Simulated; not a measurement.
Species: Th III. Configuration: [Rn] 5f1 6d1 (the NIST ground configuration). All-electron calculation, scalar-relativistic Kohn-Sham, LDA (Slater exchange, VWN5 correlation), spin-unpolarised, spherical densities, finite nucleus; Fermi nuclear charge, rms radius 5.7848 fm. Program: a radial shooting solver on a logarithmic mesh with Libxc functionals.

Local quantities along the radius. ELF = 1/(1 + alpha^2) is the electron localisation function; alpha = (tau - tau_W)/tau_unif compares the Pauli kinetic energy density with that of the uniform gas; r v_xc is r times the local exchange-correlation potential (hartree bohr); 4 pi r^2 rho is in e/bohr; s = |grad rho|/(2 (3 pi^2)^(1/3) rho^(4/3)) is the reduced gradient. tau is taken from the large components.

r (bohr)	ELF	alpha	r v_xc	4 pi r^2 rho	s
0.0006531	1.000	0.01860	-0.08171	10.93	1.163
0.0008994	1.000	0.02056	-0.1053	17.00	0.9788
0.001249	0.999	0.02362	-0.1358	26.22	0.8392
0.001719	0.999	0.02831	-0.1725	39.04	0.7429
0.002368	0.999	0.03597	-0.2168	56.21	0.6801
0.003287	0.998	0.04978	-0.2697	77.93	0.6463
0.004527	0.994	0.07557	-0.3269	100.7	0.6417
0.006234	0.983	0.1301	-0.3857	120.0	0.6642
0.008585	0.937	0.2589	-0.4398	128.9	0.7088
0.01192	0.741	0.5905	-0.4848	124.1	0.7431
0.01641	0.414	1.190	-0.5255	114.4	0.6539
0.0226	0.358	1.339	-0.5959	120.8	0.3970
0.03137	0.612	0.7966	-0.7195	152.8	0.2818
0.04321	0.743	0.5885	-0.8395	175.6	0.3763
0.0595	0.538	0.9261	-0.8986	155.5	0.4750
0.08194	0.360	1.333	-0.9671	139.8	0.2903
0.1137	0.654	0.7279	-1.145	166.3	0.2377
0.1566	0.606	0.8066	-1.212	141.6	0.4414
0.2157	0.307	1.501	-1.211	101.1	0.2717
0.2995	0.681	0.6851	-1.433	119.5	0.2193
0.4124	0.589	0.8350	-1.417	82.06	0.5003
0.5679	0.329	1.429	-1.271	41.42	0.4127
0.7821	0.653	0.7285	-1.320	32.66	0.4029
1.086	0.423	1.168	-1.210	17.09	0.6209
1.495	0.463	1.076	-1.130	9.470	0.5251
2.059	0.654	0.7281	-1.063	5.281	0.7836
2.858	0.274	1.629	-0.8359	1.591	1.505
3.936	0.027	5.978	-0.5679	0.2891	2.848
5.421	0.002	20.23	-0.3418	0.03427	6.400
7.465	0.000	114.3	-0.1549	0.001648	22.10

On this mesh the ELF has minima near r = 0.019, 0.082, 0.22, 0.57, 1.3 bohr, which separate the shells, and maxima near 0.043 (0.74), 0.13 (0.71), 0.35 (0.71), 0.78 (0.65), 2.1 (0.65).

Self-consistent cycle (total energy in hartree, residual of the potential): 1: -26405.72771, 2e+01; 2: -26417.84162, 9e+00; 3: -26419.83751, 1e+00; 4: -26419.49512, 3e-01; 5: -26419.51084, 1e-01; 6: -26419.51767, 4e-02; 7: -26419.51807, 2e-03; 8: -26419.51811, 3e-04; 9: -26419.51810, 7e-05; 10: -26419.51810, 4e-05; 11: -26419.51810, 3e-06; 12: -26419.51810, 3e-07; 13: -26419.51810, 2e-08; 14: -26419.51810, 5e-09.

Cost: the run behind this took 0.23 s (wall time) on one thread (processor not recorded).
